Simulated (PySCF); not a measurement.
Someone meant to run DF-MP2/def2-SVP (PySCF) on H$_{6}$BN, charge +1, doublet, at a GFN2-xTB geometry (a state made from the parent by changing its charge; the spin is typed, not shown lowest).

The PySCF input:
```python
from pyscf import gto, scf, mp

mol = gto.M(
    atom='''
B    -0.850512    0.065252   -0.062168
N     0.703578   -0.080090    0.024273
H    -1.309547   -0.646287   -0.872303
H    -1.204596    1.221323   -0.094254
H    -1.376036    0.055122    1.027156
H     0.953319   -1.049404    0.243907
H     1.138261    0.527652    0.722744
H     1.126108    0.125969   -0.886324
''',
    basis='def2-svp',
    charge=1,
    spin=1,
    verbose=3,
)

mf = scf.UHF(mol)
mf = mf.density_fit(auxbasis='def2-universal-jkfit')
mf.kernel()

pt = mp.MP2(mf)
pt.kernel()
pt.frozen = 2
print('E(MP2) = %.10f' % pt.e_tot)
```

What the program printed (banner, timings and long lists left out):

```
converged SCF energy = -82.234963180312  <S^2> = 0.76261212  2S+1 = 2.0125726
E(DFUMP2) = -82.5138244811982  E_corr = -0.278861300886296
E(SCS-DFUMP2) = -82.5191187236698  E_corr = -0.284155543357841
E(MP2) = -82.5138244812
```

Why isn't this the intended calculation, and what should change?

frozen was set behind kernel(). The run ends without an error, but with the wrong result: -82.51382 Eh against -82.50793 Eh for the correct input (-3.70 kcal/mol). Signs: MP2 correlation energy -0.2789 Eh in place of -0.2730 Eh. Mend: set it ahead of kernel().
```diff
-pt = mp.MP2(mf)
+pt = mp.MP2(mf, frozen=2)
 pt.kernel()
-pt.frozen = 2
 print('E(MP2) = %.10f' % pt.e_tot)
```
